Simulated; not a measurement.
The numbers below are computed, except where a source is named.
Trend from K2+ to Fr2+: ionisation energy by Delta-SCF between NIST ground configurations, and size. Level of theory: scalar-relativistic Kohn-Sham, BLYP, spin-polarised, spherical densities, finite nucleus; open shells are filled with parallel spins first (spin-orbit coupling, left out, can overturn this in heavy ions); Fermi nuclear charge, rms radius of each element as measured or else 0.836 A^(1/3) + 0.57 fm (a radial shooting solver on a logarithmic mesh with Libxc functionals).

species      configuration  IE (eV)  NIST (eV)       kind  r at 0.001 e/bohr^3 (bohr)
K2+           [Ne] 3s2 3p5   45.662     45.803  semi-emp.                        3.10
Rb2+     [Ar] 3d10 4s2 4p5   39.175     39.247  semi-emp.                        3.42
Cs2+     [Kr] 4d10 5s2 5p5   33.283     33.195  semi-emp.                        3.82
Fr2+              [Hg] 6p5   31.031         34  semi-emp.                        3.99

Reference values: NIST Atomic Spectra Database (exp. = measured, semi-emp. = semi-empirical, theory = theoretical value adopted there). Open shells are spherical and high-spin; term and fine-structure splittings are not resolved. Spin-orbit splitting is averaged out at the scalar-relativistic level.

Time and hardware: 8 timed runs behind this needed 0.18 to 0.39 s of wall time each (median 0.27 s), on one thread (processor not recorded).
